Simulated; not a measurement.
All-electron atom: neutral germanium in [Ar] 3d10 4s2 4p2 (the NIST ground configuration).

Method: Dirac Kohn-Sham, PBE, spin-unpolarised, spherical densities, point nucleus; open shells are shared between the two j in proportion to 2j + 1; computed with a radial shooting solver on a logarithmic mesh with Libxc functionals.

Energy parts (eV):
part                       energy
total                  -57114.865
kinetic                 58325.168
electron-nucleus      -137836.815
Hartree                 24562.162
exchange-correlation    -2165.380

Orbitals (lengths in bohr, moments of r in powers of bohr; r(max) is where P^2 peaks):
| orbital | occ. | eigenvalue (eV) | <r^2> | r(max) | <1/r> |
|---|---|---|---|---|---|
| 1s1/2 | 2 | -10957.89 | 0.002973 | 0.03072 | 32.38 |
| 2s1/2 | 2 | -1371.232 | 0.05197 | 0.1761 | 7.150 |
| 2p1/2 | 2 | -1219.651 | 0.04034 | 0.1392 | 7.111 |
| 2p3/2 | 4 | -1187.778 | 0.04183 | 0.1421 | 6.917 |
| 3s1/2 | 2 | -168.4344 | 0.4494 | 0.5425 | 2.292 |
| 3p1/2 | 2 | -118.4681 | 0.4821 | 0.5376 | 2.165 |
| 3p3/2 | 4 | -114.1919 | 0.4983 | 0.5460 | 2.118 |
| 3d3/2 | 4 | -29.6534 | 0.6908 | 0.5021 | 1.788 |
| 3d5/2 | 6 | -29.0686 | 0.7013 | 0.5049 | 1.775 |
| 4s1/2 | 2 | -11.7291 | 5.185 | 1.742 | 0.6210 |
| 4p1/2 | 0.666667 | -4.0213 | 9.789 | 2.187 | 0.4594 |
| 4p3/2 | 1.33333 | -3.8346 | 10.20 | 2.229 | 0.4495 |

The highest occupied level is 4p3/2 at -3.835 eV. For comparison, the ionisation energy in NIST's Atomic Spectra Database is 7.899 eV (measured). In exact Kohn-Sham theory the highest level is minus the ionisation energy, but local and semilocal functionals leave it too shallow, through self-interaction and a potential that decays too fast; potentials with the right tail come closer. The density falls to 0.001 e/bohr^3 at r = 4.46 bohr. Summed over all electrons, <r^2> = 41.69 bohr^2, which gives a Langevin (diamagnetic) susceptibility term of -33 x 10^-6 cm^3/mol.

Beside tabulated values, note that spin-unpolarised runs miss the spin-polarisation part of the exchange energy of open shells.

The calculation behind this took 0.09 s of wall time on one thread (processor not recorded).
